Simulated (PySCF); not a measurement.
Ranking problems on computed properties.

All species are isolated and taken at one optimised geometry, non-relativistic unless stated. Electronic properties by PySCF.

The conformers computed, where there is a choice (atom-mapped SMILES and torsion angles):
- `[CH3:1][NH:2][SiH:3]([N:4]([CH3:5])[CH3:6])[N:7]([CH3:8])[CH3:9]`: C1–N2–Si3–N4 -174°, N2–Si3–N4–C5 62°, N2–Si3–N7–C8 -158°
- `[CH2:1]=[C:2]1[CH:3]=[CH:4]/[C:5]1=[CH:6]/[S:7][SiH2:8][O:9][CH3:10]`: C5–C6–S7–Si8 -179°, C6–S7–Si8–O9 43°, S7–Si8–O9–C10 53°
- `[CH3:1][S:2][c:3]1[cH:4][n:5][c:6]([CH3:7])[p:8][cH:9]1`: C1–S2–C3–C4 10°
- `[CH:1]#[C:2][SiH2:3][CH2:4][C:5]([CH3:6])([CH3:7])[SiH3:8]`: C2–Si3–C4–C5 -178°, Si3–C4–C5–C6 176°
- `[SiH3:1][NH:2][c:3]1[cH:4][cH:5][n:6][n:7][cH:8]1`: Si1–N2–C3–C4 179°
- `[CH2:1]=[C:2]1[C:3](=[CH2:4])[C:5]([CH2:6][CH:7]=[O:8])=[C:9]1[SiH3:10]`: C3–C5–C6–C7 -92°, C5–C6–C7–O8 114°
- `[CH3:1][C@@H:2]1[CH2:3][S:4][Si@@H:5]1[c:6]1[cH:7][cH:8][cH:9][o:10]1`: S4–Si5–C6–C7 -21°
- `[NH2:1][C:2](=[O:3])[Si@@H:4]1[CH2:5][C@H:6]([O:7][CH:8]=[O:9])[O:10]1`: N1–C2–Si4–C5 60°, C5–C6–O7–C8 145°, C6–O7–C8–O9 -3°, H–N1–C2–O3 -4°, H–N1–C2–O3 -174°

The conformers of `C[C@@H]1CC[C@](F)(Cl)COC1`, `N[Si@@H]1[SiH2][SiH2][SiH2][SiH2][Si@@H]1O` and `C#C[C@@H]1C=C(SC)CO[SiH2]1` aren't listed.

(1) Rank by smallest rotational constant, highest first (GFN2-xTB).
A. `CN[SiH](N(C)C)N(C)C`
B. `CSc1cnc(C)pc1`
C. `C#C[SiH2]CC(C)(C)[SiH3]`
D. `[SiH3]Nc1ccnnc1`
E. `C1(=C\S[SiH2]OC)/C=CC1=C`

(2) Rank by HOMO–LUMO gap, highest first (PBE0/pcSseg-1 at GFN2-xTB geometries).
A. `[SiH3]Nc1ccnnc1`
B. `N[Si@@H]1[SiH2][SiH2][SiH2][SiH2][Si@@H]1O`
C. `CSc1cnc(C)pc1`
D. `N(C)([SiH](NC)N(C)C)C`
E. `C[C@@H]1CC[C@](F)(Cl)COC1`

(3) Give the two extremes of that set in kcal/mol.

(4) Rank by HOMO energy, highest first (PBE0/pcSseg-1 at GFN2-xTB geometries).
A. `CSC1=CP=C(C)N=C1`
B. `CN[SiH](N(C)C)N(C)C`
C. `N[Si@@H]1[SiH2][SiH2][SiH2][SiH2][Si@@H]1O`
D. `C#C[C@@H]1C=C(SC)CO[SiH2]1`
E. `C[C@@H]1CC[C@](F)(Cl)COC1`

(5) Rank by dipole moment, lowest first (PBE0/pcSseg-1 at GFN2-xTB geometries).
A. `C(C)(C[SiH2]C#C)(C)[SiH3]`
B. `C=C1C(=C)C(CC=O)=C1[SiH3]`
C. `C[C@@H]1CS[Si@@H]1c1ccco1`
D. `NC(=O)[Si@@H]1C[C@H](OC=O)O1`
E. `CN[SiH](N(C)C)N(C)C`
F. `[SiH3]NC1=CN=NC=C1`
G. `CSC1=CP=C(C)N=C1`

Answers

(1) D (0.862 GHz), A (0.777 GHz), C (0.637 GHz), B (0.568 GHz), E (0.435 GHz).

(2) E (8.13 eV), D (7.35 eV), B (6.20 eV), A (5.44 eV), C (4.56 eV).

(3) `CSc1cnc(C)pc1`: 105 kcal/mol; `C[C@@H]1CC[C@](F)(Cl)COC1`: 188 kcal/mol.

(4) B (-6.02 eV), D (-6.21 eV), A (-6.43 eV), C (-7.25 eV), E (-7.72 eV).

(5) E (0.51 D), A (0.98 D), G (1.66 D), B (2.20 D), C (2.36 D), D (2.68 D), F (5.79 D).

Cost: 11 timed runs behind this (PBE0/pcSseg-1 NMR shielding; inputs of 15 to 26 atoms) took 60 s to 2.4 min of wall time each (median 90 s), on one thread of various Arm Neoverse and Intel Xeon processors (where recorded). Some hosts were shared with other jobs, which can slow a run.
